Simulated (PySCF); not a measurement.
## `CC(C)CCC(=O)F`, C₆H₁₁FO

Geometry (Å), atoms numbered from 1 in this order:
```xyz
19

C    -1.8192    1.2825    0.4518
C    -0.8962    0.0656    0.4288
C    -1.5011   -1.0306   -0.4456
C     0.4915    0.4866   -0.0659
C     1.5330   -0.6244    0.0436
C     2.8979   -0.1368   -0.2919
O     3.2828    0.9340   -0.5978
F     3.8019   -1.1664   -0.2065
H    -1.4147    2.0606    1.0948
H    -2.8033    1.0088    0.8246
H    -1.9336    1.6900   -0.5503
H    -0.8004   -0.3163    1.4518
H    -1.5437   -0.7073   -1.4834
H    -0.9228   -1.9494   -0.3918
H    -2.5133   -1.2541   -0.1166
H     0.4225    0.8133   -1.1051
H     0.8357    1.3410    0.5204
H     1.3077   -1.4568   -0.6277
H     1.5656   -1.0311    1.0593
```

Computed, not measured: PySCF 2.14.0, GIAO HCTH407/cc-pVDZ magnetisability, rotational g tensor and spin-rotation constants, non-relativistic, gas phase. Geometry: GFN2-xTB.

(1) Give the nuclear spin-rotation constants along the inertial axes (H = +C I·J) beside the isotropic shieldings.

Answers

(1) Rotational constants 4.5530, 0.8694, 0.7703 GHz. A star marks the isotopologue with that one atom substituted, in its own axes.
```
atom  isotope  Caa (kHz)  Cbb (kHz)  Ccc (kHz)  mean (kHz)  σ (ppm)
  F8      19F      7.779      2.304      1.226       3.770    125.6
  H9       1H     -0.468     -0.021     -0.054      -0.181     30.6
 H10       1H      0.016     -0.083     -0.081      -0.049     30.6
 H11       1H     -0.526     -0.091      0.013      -0.201     30.9
 H12       1H     -0.474     -0.092      0.015      -0.183     30.2
 H13       1H     -0.547     -0.096      0.014      -0.210     31.3
 H14       1H     -0.248     -0.027     -0.086      -0.120     30.5
 H15       1H      0.054     -0.089     -0.084      -0.040     30.7
 H16       1H     -0.485     -0.102      0.020      -0.189     30.6
 H17       1H     -0.457     -0.002     -0.063      -0.174     29.8
 H18       1H     -0.491     -0.005     -0.052      -0.183     29.1
 H19       1H     -0.497     -0.090      0.018      -0.190     29.5
  C1     13C*      0.601      0.113      0.126       0.280    168.3
  C2     13C*      0.708      0.146      0.116       0.324    158.1
  C4     13C*      0.674      0.146      0.133       0.318    155.4
  C5     13C*      0.591      0.144      0.129       0.288    160.7
  C6     13C*      2.072      0.248      0.215       0.845     36.7
  O7     17O*     -2.115     -0.452     -0.102      -0.890    -59.6
```
For the geometry as given, no vibrational averaging.

The PySCF run behind this (19 atoms in its input) took 34 s of wall time on one thread of Arm Neoverse V2, with a peak memory of 0.61 GiB. The host was shared with other jobs.
